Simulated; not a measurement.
Reactions of C2H6F2OSi (`OC[SiH](F)CF`).

Isolated molecules relaxed with PBE0-D4/def2-TZVP; ΔE leaves out vibrations. CCSD(T)/CBS adds triple-zeta CCSD(T) − MP2 to the extrapolated MP2 energy (def2 sets, frozen cores). This one scheme is used for every species. Elements past krypton have def2 core potentials. For Ge, Sn outer-core shells are correlated without core-valence functions, which leaves a few kJ/mol of doubt a bond. Scalar relativity is left out up to krypton. One conformer a species, not always the lowest.

(1) Order these by ΔE at CCSD(T)/CBS, lowest first. (Best estimate.)
A. `OC[SiH](F)CF` + `B[NH][GeH3]` → `B[N]([GeH3])CF` + `OC[SiH2]F`
B. `OC[SiH](F)CF` + `C#CSCN` → `C#C[SiH](F)CF` + `NCSCO`
C. `OC[SiH](F)CF` + H₂ → `C[SiH](F)CF` + H₂O
D. `OC[SiH](F)CF` → `C[SiH2]OC(F)F`
E. `OC[SiH](F)CF` → `C[Si](F)(F)CO`
F. `OC[SiH](F)CF` + `OC(F)Cl` → `OC[SiH](O)F` + `FCC(F)Cl`
G. `OC[SiH](F)CF` + `[OH][SnH3]` → `OC[O][SnH3]` + `FC[SiH2]F`

Largest T1 diagnostic: 0.014, for `[OH][SnH3]`.

## Answers

(1) E (-2.95 eV), F (-1.59 eV), C (-1.48 eV), B (-0.48 eV), D (-0.17 eV), A (+0.23 eV), G (+0.43 eV).

Wall-clock times of runs on species here (2 to 12 atoms): PBE0-D4/def2-TZVP relaxation (18 runs), 0.15 to 66 s each; PBE0-D4/def2-TZVP vibrational analysis (13 runs), 0.15 s to 4.3 min each. They ran on 2 to 4 threads of various Arm Neoverse and Intel Xeon processors (where recorded). Some hosts were shared, so the times are rough. The program was a development build.
